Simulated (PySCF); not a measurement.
Geometry:
```
atom   x (Å)   y (Å)   z (Å)
  C1  -2.574  -1.653   0.598
  C2  -1.831  -0.613   0.220
  C3  -2.380   0.484  -0.596
  N4  -1.795   1.519  -0.999
  O5  -0.536  -0.522   0.608
 Si6   0.926  -0.535  -0.056
  C7   2.000  -1.122   1.359
  N8   2.717  -1.465   2.183
  O9   1.308   0.991  -0.435
 C10   2.540   1.533  -0.816
 H11  -2.158  -2.448   1.191
 H12  -3.612  -1.719   0.329
 H13  -3.424   0.362  -0.870
 H14  -0.819   1.600  -0.714
 H15   1.052  -1.452  -1.184
 H16   2.456   2.618  -0.768
 H17   2.787   1.232  -1.836
 H18   3.334   1.198  -0.145
```

[PySCF: geometry from GFN2-xTB; NMR shieldings at PBE0/pcSseg-1/GIAO; non-relativistic; gas phase; a single conformation; rapidly exchanging positions averaged]

δ = σ(ref) − σ, references computed at the same level: TMS for 13C (σref 186.93), 1H (σref 31.72), 29Si (σref 349.16); NH3 for 15N (σref 267.73); H2O for 17O (σref 336.08).

| atoms | nucleus | count | Hirshfeld charge | δ (ppm) |
| --- | --- | --- | --- | --- |
| H11 | 1H | 1 | 0.06 | ? |
| H16/H17/H18 | 1H | 3 | 0.05 | 4.08 |
| N4 | 15N | 1 | -0.23 | 357.9 |
| Si6 | 29Si | 1 | 0.51 | -66.5 |
| C3 | 13C | 1 | 0.03 | ? |
| C2 | 13C | 1 | 0.08 | 158.5 |
| O5 | 17O | 1 | -0.18 | ? |
| H13 | 1H | 1 | 0.05 | 7.97 |
| O9 | 17O | 1 | -0.20 | 35.6 |
| N8 | 15N | 1 | -0.19 | 353.8 |
| C1 | 13C | 1 | -0.10 | ? |
| H15 | 1H | 1 | -0.06 | ? |
| C7 | 13C | 1 | -0.03 | 124.2 |
| H12 | 1H | 1 | 0.06 | 5.14 |
| C10 | 13C | 1 | -0.02 | 51.3 |
| H14 | 1H | 1 | 0.08 | 11.95 |

Complete the table.

## Answers


- C3: 166.6 ppm, carbon bonded to C, N, H
- C1: 114.8 ppm, carbon bonded to C, 2 H
- H11: 5.51 ppm, hydrogen on a carbon bonded to C
- H15: 4.59 ppm, hydrogen on a silicon bonded to C, 2 O
- O5: 114.5 ppm, oxygen bonded to C, Si

OH/NH shifts are gas-phase values; hydrogen bonding in solution moves them, usually downfield. Shifts are as computed. Against solution values, carbons near 30 ppm lie about +3 ppm off and those near 130 ppm about +5 ppm. Of 1309 compounds with measured shifts, 239 miss one by over three times the rms of a fit or turn the order of signals round; such compounds aren't used in these exercises. Experimental scales use liquid or dissolved standards, which lie at an offset from isolated NH3 (liquid NH3: subtract about 20 ppm) and H2O (liquid H2O: subtract about 36 ppm). Unscaled 15N shifts of sp2 nitrogen come out 20 to 40 ppm too high even then.

The PBE0/pcSseg-1 NMR shielding run behind this (18 atoms in its input) took 49 s (wall time) on one thread of Arm Neoverse V1, with a peak memory of 0.96 GiB. The host was shared with other jobs.
